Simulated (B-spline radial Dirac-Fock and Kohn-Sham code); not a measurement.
Core and valence levels of Lr

System: neutral lawrencium, configuration 1s2 2s2 2p6 3s2 3p6 3d10 4s2 4p6 4d10 4f14 5s2 5p6 5d10 5f14 6s2 6p6 6d1 7s1 7p1 (not the ground configuration); nuclear rms radius 5.9465 fm (A = 266).

Input file task.json (cfg lists n, l and occupation; rrms is the nuclear radius in fm):

```json
{"items": [{
  "Z": 103,
  "q": 0,
  "cfg": [[1, 0, 2], [2, 0, 2], [2, 1, 6], [3, 0, 2], [3, 1, 6], [3, 2, 10], [4, 0, 2], [4, 1, 6], [4, 2, 10], [4, 3, 14], [5, 0, 2], [5, 1, 6], [5, 2, 10], [5, 3, 14], [6, 0, 2], [6, 1, 6], [6, 2, 1], [7, 0, 1], [7, 1, 1]],
  "A": 266,
  "rrms": 5.9465,
  "do": ["binding"]
}]}
```

Launch: `python xray_run.py task.json out`

Level of theory: Dirac-Fock energy differences between relaxed states, corrected for Breit and QED terms; a radial finite-basis atomic code. Electron correlation is not included. Energies are counted from the vacuum level. Subshells whose hole state is unreliable or did not converge are left out.

All terms are in eV, carry their sign (relaxation lowers the binding energy) and add up to the binding energy; ⟨r⟩ is the mean radius of the orbital in the initial state.

```
subshell  −ε (Koopmans)  relaxation    Gaunt  retardation  self-energy  vacuum polarisation  binding energy  ⟨r⟩ (bohr)
      1s       154188.3     -120.82  -796.20        77.61      -550.58               164.81        152963.1       0.011
      2s        30336.0      -73.76  -103.60         8.49       -98.01                28.97         30098.0       0.047
   2p1/2        29357.2      -80.60  -172.52        14.48       -15.05                 5.22         29108.8       0.037
   2p3/2        22521.1      -71.72  -101.49        25.89        -9.13                -0.79         22363.8       0.049
      3s         8020.9      -44.36   -21.74         1.91       -23.00                 6.92          7940.6       0.123
   3p1/2         7569.8      -46.33   -35.50         2.34        -4.19                 1.39          7487.5       0.115
   3p3/2         5935.4      -41.40   -20.31         5.47        -2.58                -0.25          5876.3       0.136
   3d3/2         5243.0      -45.62   -15.62         1.62         1.26                -0.28          5184.3       0.117
   3d5/2         4938.6      -44.11   -11.08         1.76         0.53                -0.26          4885.4       0.123
      4s         2224.2      -23.75    -5.39         0.48        -6.39                 1.94          2191.1       0.265
   4p1/2         2011.8      -24.07    -8.86         0.54        -1.06                 0.38          1978.7       0.262
   4p3/2         1557.3      -21.43    -4.54         1.38        -0.63                -0.09          1532.0       0.301
   4d3/2         1225.4      -21.99    -2.84         0.24         0.38                -0.09          1201.1       0.294
   4d5/2         1145.8      -21.26    -1.71         0.29         0.20                -0.08          1123.2       0.305
   4f5/2          708.7      -22.58    -0.23        -0.11         0.37                -0.07           686.1       0.287
   4f7/2          686.5      -22.18     0.29        -0.10         0.29                -0.07           664.7       0.292
      5s          540.1      -11.87    -1.32         0.11        -1.73                 0.53           525.8       0.540
   5p1/2          448.9      -11.51    -2.12         0.11        -0.25                 0.09           435.3       0.555
   5p3/2          329.5       -9.79    -0.95         0.33        -0.13                -0.03           319.0       0.635
   5d3/2          194.8       -8.87    -0.41         0.03         0.11                -0.03           185.6       0.691
   5d5/2          176.7       -8.37    -0.16         0.04         0.07                -0.02           168.3       0.719
   5f5/2          24.05       -5.96     0.13        -0.04         0.07                -0.01           18.25       0.961
   5f7/2          21.13       -5.66     0.20        -0.03         0.06                -0.01           15.68       0.995
   6p1/2          54.92       -3.43    -0.33         0.01        -0.03                 0.01           51.16       1.308
   6p3/2          34.42       -2.51    -0.10         0.04         0.00                -0.01           31.84       1.588
      6d           5.69       -0.82     0.01         0.00         0.01                 0.00            4.89       2.971
      7s           8.49       -0.48    -0.01         0.00        -0.03                 0.01            7.97       3.537
      7p           3.44       -0.08    -0.01         0.00         0.00                 0.00            3.36       6.002
```

For the deepest level, K (1s), the Breit terms make up -0.470 % of the binding energy, QED -0.252 % and orbital relaxation -0.079 %.

Spin-orbit splittings: 2p 6744.9 eV, 3p 1611.2 eV, 3d 298.9 eV, 4p 446.7 eV, 4d 77.89 eV, 4f 21.41 eV, 5p 116.3 eV, 5d 17.34 eV.

Values without a named source are computed, but for edge energies of neutral atoms, which are taken from tables.
